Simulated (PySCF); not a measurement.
Z-matrix (Å, degrees):
```
C
Si 1 1.7373
Si 1 1.7989 2 90.36
H 3 1.4848 1 119.96 2 -108.74
H 3 1.4848 4 110.23 1 145.80
Si 1 1.8250 2 134.79 3 -180.00
H 6 1.4891 1 110.81 2 0.23
H 6 1.4896 7 108.06 1 -122.02
H 6 1.4896 7 108.06 8 -115.97
H 3 1.5831 4 104.21 5 111.30
```
Charge 0, spin multiplicity 1.

Problem. What is the computed dipole moment, LUMO, HOMO, total energy and HOMO–LUMO gap (PySCF with PBE0-D3(BJ)/def2-TZVP)?

Solution. 
* **dipole moment**: 0.250 e·Å
* **LUMO**: -1.71 eV
* **HOMO**: -7.10 eV
* **total energy**: -24755.78 eV
* **HOMO–LUMO gap**: 5.39 eV
